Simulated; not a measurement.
Task: All-electron atom: the actinium ion Ac81+ in [He] 2s2 2p4 (the NIST ground configuration). Calculated with a radial shooting solver on a logarithmic mesh with Libxc functionals: scalar-relativistic Kohn-Sham, PBEsol, spin-polarised, spherical densities, finite nucleus; open shells are filled with parallel spins first (spin-orbit coupling, left out, can overturn this in heavy ions); Fermi nuclear charge, rms radius 5.6697 fm. Some entries of the table are withheld. Estimate them.

orbital  occ.  eigenvalue (eV)  <r^2> (bohr^2)
1s up       1        -116166.6       0.0002864
1s down     1        -116124.6       0.0002862
2s up       1        -28148.78        0.004119
2s down     1        -28080.76        0.004127
2p up       3        -25085.69             (1)
2p down     1        -25007.82             (2)

Result: 
(1) 2p up <r^2> (bohr^2): 0.003557
(2) 2p down <r^2> (bohr^2): 0.003567

Cost: the run behind this took 0.07 s of wall time on one thread (processor not recorded).
